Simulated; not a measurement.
Reaction (redistribution): `O[SiH](Cl)O[SiH2]Cl` + `C/C=[N]\[GeH3]` → `C/C=N\[SiH2]Cl` + `O[SiH](Cl)[O][GeH3]`

Computed with an electronic-structure code on PBE0-D4/def2-TZVP structures; ΔE is electronic, products minus reactants. CBS: MP2 limit from def2 TZ/QZ plus the TZ coupled-cluster correction, frozen cores. Double bonds are as drawn, so ΔE can hold a change between cis and trans. DFT in def2-TZVPP. B3LYP here is the variant with VWN-RPA as its local correlation; programs differ in this. For Ge outer-core shells are correlated without core-valence functions, which leaves a few kJ/mol of doubt a bond. Scalar relativity is left out up to krypton. Each species was taken in one conformer, which may not be the lowest.

```csv
level,ΔE (kcal/mol)
PBE-D4,4.4
B3LYP-D4,4.9
ωB97M-V,5.4
MP2/def2-TZVPP,6.1
CCSD/def2-TZVPP,6.0
SCS-MP2/def2-QZVPP,5.9
HF/CBS(def2),4.4
CCSD/CBS(def2),6.2
```

What does CCSD(T)/CBS give? (Estimate.)

The calculation gave: +6.3 kcal/mol. The listed levels differ from it by -1.9, -1.4, -0.9, -0.2, -0.3, -0.4, -1.9, -0.1 kcal/mol.

Largest T1 diagnostic among the species: 0.013.

In def2-TZVPP, CCSD(T) changes the Hartree–Fock value by +1.6 kcal/mol (the triples alone add +0.1 kcal/mol) and MP2 changes it by +1.6 kcal/mol. The D4 term adds +0.8 kcal/mol with B3LYP and +0.4 kcal/mol with PBE0; it sums over pairs of atoms, weighted by their polarisabilities, and B3LYP, whose exchange is more repulsive, gets the larger term.

CCSD(T)/CBS has its own doubt, a few kJ/mol and more with outer-core shells, so smaller differences from it don't rank the levels.

Wall times of runs on species here (10 to 11 atoms): PBE-D4/def2-TZVPP single point (4 runs), 1.9 to 2.8 s each on 2 to 4 threads, plus one NVIDIA H100 GPU for one of the runs; CCSD(T)/def2-TZVPP single point (4 runs), 4.2 s to 4.1 min each on 2 to 4 threads, plus one NVIDIA H100 GPU for one of the runs. They ran on various AMD EPYC and Arm Neoverse processors. The hosts and some GPUs were shared, and the program was a development build.
